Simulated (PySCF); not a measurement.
# Cm⁶²⁺ (curium, charge +62): UHF calculation

Configuration: [Ar] 3d10 4s2 4p4, high-spin 3P determinant. Calculation: PySCF 2.14, in an even-tempered Gaussian basis (17 s from 9.5 bohr⁻², ratio 2.5; 11 p from 12 bohr⁻², ratio 2.5; 8 d from 22 bohr⁻², ratio 2.5; 4 f from 61 bohr⁻², ratio 2.7; 4 g from 92 bohr⁻², ratio 2.7); the non-relativistic Hamiltonian (point nucleus).

- Total energy: -25170.103394 hartree
- One-electron energy: -29064.1508 hartree
- Hartree (Coulomb) energy: 4209.1293 hartree
- Exchange energy: -315.0819 hartree
- Kinetic energy: 25163.11651 hartree
- ⟨S²⟩: 2.0016
- ⟨L²⟩: 2.005
- Sum of ⟨r⟩: 4.880 bohr
- Sum of ⟨r²⟩: 1.097 bohr²
- Traceless quadrupole moment −½Σ⟨3z² − r²⟩ along its main axis: -0.0429 e·bohr²
- Density at the nucleus (Gaussians lack the cusp): 633000 bohr⁻³
- Spin density at the nucleus: 8.61 bohr⁻³

```csv
shell,electrons,mean orbital energy (eV),spread (eV),"rms radius, mean of both spins (bohr)"
1s α,1,-114193.3,0,0.0182
1s β,1,-114187.3,0,0.0182
2s α,1,-23190.6,0,0.0710
2s β,1,-23187.1,0,0.0710
2p α,3,-22576.4,4.050,0.0609
2p β,3,-22570.5,1.980,0.0609
3s α,1,-8535.4,0,0.170
3s β,1,-8529.6,0,0.170
3p α,3,-8245.1,7.710,0.162
3p β,3,-8236.5,1.575,0.162
3d α,5,-7718.4,6.686,0.140
3d β,5,-7714.2,3.496,0.140
4s α,1,-4279.9,0,0.335
4s β,1,-4245.5,0,0.335
4p α,3,-4142.2,10.517,0.327
4p β,1,-4126.7,0,0.327
```

A non-relativistic calculation at this Z misses sizeable relativistic shifts. Spin-orbit coupling is strong in this species (close to jj coupling), so the high-spin LS determinant is a model state, not a physical level.

Spin-orbit constants ζ (cm⁻¹) from the X2C one-electron operator on these orbitals (non-relativistic here): bare nucleus, nucleus screened by l(l+1)(2l+1)/3 electrons, and screened by the Breit-Pauli mean field of the electrons.

| shell | bare | screened nucleus | mean field |
| --- | --- | --- | --- |
| 2p | 13550000 | 13270000 | 13120000 |
| 3p | 3092000 | 3027000 | 2989000 |
| 3d | 725100 | 649600 | 640500 |
| 4p | 1041000 | 1020000 | 1007000 |

To first order the Landé constant is A = -503400 cm⁻¹, so the lowest level has J = 2 and lies 62.4 eV below the centre of the term. This holds in LS coupling only, and this species is close to jj coupling.
